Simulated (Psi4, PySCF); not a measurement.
The PySCF input:
```python
from pyscf import gto, scf, dft

mol = gto.M(
    atom='''
In    1.79035788    0.02237024    0.00445759
In   -1.79104064   -0.02226918   -0.00484948
F    -0.02193029    1.43187492   -0.00111570
C     2.17217917    0.03597530    2.19858615
H     1.95626917   -0.96025016    2.57440356
H     1.48250899    0.76045410    2.62248866
H     3.20046094    0.31195109    2.41309756
C     2.17228352    0.01943389   -2.18983327
H     1.94302895   -0.97601828   -2.55982747
H     3.20421780    0.28028559   -2.40597769
H     1.49241008    0.75052734   -2.61828776
F     0.02157784   -1.43220082    0.00920110
C    -2.18397956   -0.02045152    2.18739551
H    -3.20134597   -0.33560686    2.40053689
H    -2.01096435    0.98841742    2.55161055
H    -1.46755351   -0.71068089    2.62405194
C    -2.15680620   -0.03527045   -2.20189864
H    -1.45667753   -0.75230007   -2.62148869
H    -1.94713002    0.96368677   -2.57416410
H    -3.18065827   -0.32060784   -2.42550740
''',
    basis='sto-3g',
    verbose=4,
)

mf = dft.RKS(mol)
mf.xc = 'camb3lyp'
mf.grids.atom_grid = (99, 590)
mf.grids.prune = None
mf.kernel()
```

**Question.** Give the equivalent Psi4 input.

**Answer.** This is not unique; one that fits is 
```
memory 2 GB

molecule mol {
0 1
In    1.790358    0.022370    0.004458
In   -1.791041   -0.022269   -0.004849
F    -0.021930    1.431875   -0.001116
C     2.172179    0.035975    2.198586
H     1.956269   -0.960250    2.574404
H     1.482509    0.760454    2.622489
H     3.200461    0.311951    2.413098
C     2.172284    0.019434   -2.189833
H     1.943029   -0.976018   -2.559827
H     3.204218    0.280286   -2.405978
H     1.492410    0.750527   -2.618288
F     0.021578   -1.432201    0.009201
C    -2.183980   -0.020452    2.187396
H    -3.201346   -0.335607    2.400537
H    -2.010964    0.988417    2.551611
H    -1.467554   -0.710681    2.624052
C    -2.156806   -0.035270   -2.201899
H    -1.456678   -0.752300   -2.621489
H    -1.947130    0.963687   -2.574164
H    -3.180658   -0.320608   -2.425507
}

set {
  basis sto-3g
  reference rks
  scf_type pk
  puream true
  d_convergence 1e-8
  dft_radial_points 99
  dft_spherical_points 590
}

energy('cam-b3lyp')
print_variables()
```

Both were run: PySCF gave -11724.570696 Eh and Psi4 -11724.570631 Eh, 0.065 mEh apart.
